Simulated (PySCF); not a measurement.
Ranking problems on computed properties.

Each SMILES stands for a single optimised conformer of the isolated species, non-relativistic unless stated; the electronic structure was computed with PySCF and density fitting.

The conformers computed, where there is a choice (atom-mapped SMILES and torsion angles):
- `[CH:1]#[C:2][C:3]#[C:4][C@H:5]([SH:6])[C:7]#[CH:8]`: H–S6–C5–C4 55°
- `[O:1]=[C:2]1[C:3]=[C:4]([SiH2:5][F:6])[CH2:7]1`: C3–C4–Si5–F6 161°
- `[CH:1]#[C:2][CH2:3][S@@:4](=[O:5])[CH2:6][CH3:7]`: C2–C3–S4–O5 -173°, C3–S4–C6–C7 -179°
- `[CH2:1]=[C:2]1[CH2:3][C:4]([CH2:5][Cl:6])[SiH2:7]1`: C3–C4–C5–Cl6 -81°
- `[O:1]=[CH:2][O:3][C@@H:4]1[CH:5]=[N:6]1`: O1–C2–O3–C4 -3°, C2–O3–C4–C5 -5°
- `[CH2:1]=[C:2]1[CH2:3][C@@H:4]([CH:5][Cl:6])[SiH2:7]1`: C3–C4–C5–Cl6 -170°
- `[SiH3:1][S:2][SiH2:3][N:4]([SiH3:5])[SiH3:6]`: Si1–S2–Si3–N4 178°, S2–Si3–N4–Si5 142°
- `[H]/[C:1]=[CH:2]\[C@@H:3]([Cl:4])[CH2:5][O:6][CH3:7]`: C1–C2–C3–Cl4 114°, C2–C3–C5–O6 170°, C3–C5–O6–C7 175°
- `[SiH3:1][N:2]([SiH3:3])[SiH2:4][C:5]([Cl:6])[Cl:7]`: Si1–N2–Si4–C5 60°, N2–Si4–C5–Cl6 -173°

(1) Rank by smallest rotational constant, lowest first (GFN2-xTB).
A. `C=C1C[C](CCl)[SiH2]1` [radical]
B. `C#CC[S@@](=O)CC`
C. `O=CO[C@@H]1C=N1`
D. `[SiH3]N([SiH2]S[SiH3])[SiH3]`
E. `O=C1[C]=C([SiH2]F)C1` [radical]
F. `C#C[C@H](C#CC#C)S`
G. `C=C1C[C@@H]([CH]Cl)[SiH2]1` [radical]

(2) By how much do the two ends of that ranking differ?

(3) Rank by isotropic g value, lowest first (unrestricted B3LYP/pcH-1, mean-field spin–orbit at GFN2-xTB geometries).
A. `C=C1C[C](CCl)[SiH2]1` [radical]
B. `Cl[C@H](/C=[C]\[H])COC` [radical]
C. `[SiH3]N([SiH3])[SiH2][C](Cl)Cl` [radical]
D. `O1[SiH]O[SiH2]O[Si@]1(C)F` [radical]

## Answers

(1) D (0.509 GHz), F (0.690 GHz), G (0.765 GHz), A (0.847 GHz), E (0.962 GHz), B (1.145 GHz), C (2.970 GHz).

(2) By 2.461 GHz, between `O=CO[C@@H]1C=N1` and `[SiH3]S[SiH2]N([SiH3])[SiH3]`.

(3) D (2.00176), B (2.00254), A (2.00327), C (2.01011).

Cost: 10 timed runs behind this (inputs of 9 to 17 atoms) took 13 s to 2.2 min of wall time each (median 62 s), on one thread of various Arm Neoverse and Intel Xeon processors. The hosts were shared with other jobs, which can slow a run.
